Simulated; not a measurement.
Results at the PBE0-D4/def2-TZVP geometry: HOMO energy (ωB97M-V/def2-TZVPP) -8.43 eV; HOMO–LUMO gap (PBE/def2-TZVPP) 3.10 eV; HOMO–LUMO gap (ωB97M-V/def2-TZVPP) 9.63 eV.

Which molecule gave them?
A. `FC(Cl)C=S`
B. `C=C=C(F)CC`
C. `[GeH3][C]1=N[SiH2]1`
D. `C[SiH2][SiH](F)[SiH3]`

C. The others give `C=C=C(F)CC`: -9.29, 4.47, 11.12; `C[SiH2][SiH](F)[SiH3]`: -9.63, 4.83, 10.50; `FC(Cl)C=S`: -9.46, 2.00, 8.61.

Wall times of runs on species here: PBE0-D4/def2-TZVP vibrational analysis (2 runs), 2.5 to 2.6 min each. They ran on 2 to 4 threads of Arm Neoverse V1 (where recorded). Some shared hosts; development build.
